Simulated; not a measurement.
Reading a saddle point

A first-order saddle point of CH₄Cl₂Si, closed shell, PBE0-D4/def2-TZVP, with one imaginary mode of 502i cm⁻¹:

```json
{"atom": "Si1", "x (Å)": "-0.5647", "y (Å)": "0.6483", "z (Å)": "0.3091"}
{"atom": "Cl2", "x (Å)": "-0.9796", "y (Å)": "-1.9783", "z (Å)": "-0.7583"}
{"atom": "C3", "x (Å)": "1.0527", "y (Å)": "0.2813", "z (Å)": "-0.1134"}
{"atom": "H4", "x (Å)": "0.1488", "y (Å)": "-1.1143", "z (Å)": "-0.5546"}
{"atom": "H5", "x (Å)": "-1.5657", "y (Å)": "1.2362", "z (Å)": "-0.5929"}
{"atom": "Cl6", "x (Å)": "-1.3149", "y (Å)": "0.3310", "z (Å)": "2.1492"}
{"atom": "H7", "x (Å)": "1.4440", "y (Å)": "0.6429", "z (Å)": "-1.0588"}
{"atom": "H8", "x (Å)": "1.7794", "y (Å)": "-0.0471", "z (Å)": "0.6197"}
```

Basis: def2-TZVPP and def2-QZVPP; cores frozen in the correlated methods. Extrapolation: Hartree–Fock as exp(−7.88 √X), correlation as X^−2.97.

Task: Which contacts change along the imaginary mode, and what lies on either side? (Judge from chemistry; the calculation decides.)

Result: Computed: The step is CH₄Cl₂Si ([CH3][SiH]([Cl])[Cl]) → CH₃ClSi ([CH2][SiH][Cl]) + HCl, with the molecules in contact on both sides. Shortening one way: Cl2–H4; lengthening the same way: Si1–Cl2, C3–H4.
| pair | one side (Å) | saddle (Å) | other side (Å) |
| --- | --- | --- | --- |
| Cl2–H4 | 3.36 | 1.44 | 1.31 |
| Si1–Cl2 | 2.05 | 2.87 | 3.95 |
| C3–H4 | 1.09 | 1.72 | 2.11 |

Task: Which side is lower, and how far does the saddle lie above each? (To be estimated.)

Result: Computed: The side with Si1–Cl2, C3–H4 short is lower by 3.367 eV; the saddle lies 3.694 eV above it and 0.327 eV above the other (CCSD(T) at an estimated basis limit (MP2 extrapolated from triple and quadruple zeta, plus CCSD(T) − MP2 in triple zeta); electronic energies).

The T1 diagnostic stays at or below 0.014.

Labels in which every atom is bracketed show which atoms are joined, not bond orders.

For scale, one of the runs: CCSD(T)/def2-TZVPP, 213 basis functions, launched by `dft run in.yaml --threads 4 --pin off --events-out ev --progress --plain --max-ram 9574MiB`. Time: 33 s of wall clock on 4 CPU threads of an Intel Xeon Platinum 8375C; the host was shared. Peak host memory: 2.7 GiB.
